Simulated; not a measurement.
Someone proposes this structure and relaxes it. C2H6Si3, drawn as C1=C[Si]12[SiH2][SiH2]2.

```xyz
11

C      1.8872     0.2596    -0.1375
C      1.5496    -1.0872     0.2539
Si    -0.9281     1.2991    -0.3951
Si    -1.4443    -0.7602     0.2033
Si     0.4700    -0.3829    -0.9125
H      2.5656     1.0997    -0.0403
H      1.7989    -1.9589     0.8485
H     -0.4527     2.1522     0.7044
H     -1.6967     1.8051    -1.5418
H     -2.4953    -1.3814    -0.6161
H     -1.2541    -1.0452     1.6333
```
Charge 0, spin multiplicity 1.

**Question.** Describe the outcome of relaxing it with PBE0/def2-TZVP, restricted.

**Answer.** After 22 energy evaluations the energy has fallen by 115.9 kcal/mol and it rearranges. Against the intended bonding: No longer counted as bonds: C2–Si5 (1.74 → 2.87 Å), Si4–Si5 (2.25 → 3.39 Å). Newly counted as bonds: C2–Si4 (3.01 → 1.87 Å). The end point (C1): minimum.

Final geometry:
Bonds (Å): C1–C2 1.354, C1–Si5 1.883, C1–H6 1.093, C2–Si4 1.875, C2–H7 1.092, Si3–Si4 2.332, Si3–Si5 2.384, Si3–H8 1.493, Si3–H9 1.488, Si4–H10 1.490, Si4–H11 1.490; angles (°): C2–C1–Si5 124.2, C2–C1–H6 117.2, Si5–C1–H6 117.3, C1–C2–Si4 120.8, C1–C2–H7 118.7, Si4–C2–H7 120.6, Si4–Si3–Si5 92.0, Si4–Si3–H8 108.5, Si4–Si3–H9 117.7, Si5–Si3–H8 109.3, Si5–Si3–H9 118.8, H8–Si3–H9 109.2, C2–Si4–Si3 95.2, C2–Si4–H10 111.5, C2–Si4–H11 110.7, Si3–Si4–H10 111.0, Si3–Si4–H11 120.8, H10–Si4–H11 107.2, C1–Si5–Si3 90.6.

Another start of this set ends 5.19 kcal/mol lower at this level (bonds 3 C–H, 4 C–Si, 3 H–Si, 2 Si–Si; C1). Bonds are judged by distance (1.2 times the sum of covalent radii, 1.32 for bridging hydrogen, 1.5 where pieces are held stiffly; atoms across a flat four-ring of two O, N, S or halogen bridges, and doubly bridged s-block atoms, are not joined).
